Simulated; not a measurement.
System: C3H2FN, charge 0, singlet. C3H2FN ((E)-3-fluoroprop-2-enenitrile, SMILES N#C/C=C/F).
B3LYP-D3(BJ)/def2-TZVP minimum from the program:
```
C
C 1 1.3288
F 2 1.3310 1 121.05
H 2 1.0820 1 125.68 3 -180.00
H 1 1.0826 2 120.60 4 180.00
C 1 1.4187 5 118.35 2 180.00
N 6 1.1526 5 152.70 1 180.00
```

Quantity: atomisation energy (electronic, to ground-state atoms), in kcal/mol. UHF or UKS for unpaired electrons; spin-orbit terms are left out. CBS(X,Y): correlation extrapolated as X^-3, Hartree-Fock from the larger set. A bracket is a step between two methods taken in the basis named. The functionals are non-relativistic, so their misses hold any scalar relativity. Double hybrids freeze cores in their MP2 part. 'core' is core correlation in cc-pwCVTZ, 'X2C' scalar relativity in cc-pVTZ-DK, both at CCSD(T). For partners of very few electrons the exact lower level stands in for a higher one. The restricted determinant of C3H2FN (N#C/C=C/F, singlet) is unstable towards broken spin symmetry in at least one set run.

CCSD(T)/CBS(cc-pVTZ,cc-pVQZ) + [CCSDT(Q) - CCSD(T)]/cc-pVDZ + core + X2C gives 771.2 kcal/mol.

**Question.** How far off this value is PBE/def2-TZVPD, in which direction, and how far these levels: r2SCAN/def2-TZVPD, B3LYP/def2-TZVPD, wB97M-V/def2-TZVPD, B2PLYP/def2-TZVPD, CCSD(T)/CBS(cc-pVTZ,cc-pVQZ) + core + X2C?

**Answer.** PBE gives 807.4 kcal/mol, 36.2 kcal/mol above it. Differences of the others: r2SCAN/def2-TZVPD -0.1; B3LYP/def2-TZVPD -2.9; wB97M-V/def2-TZVPD 1.0; B2PLYP/def2-TZVPD -5.1; CCSD(T)/CBS(cc-pVTZ,cc-pVQZ) + core + X2C -1.3 kcal/mol.
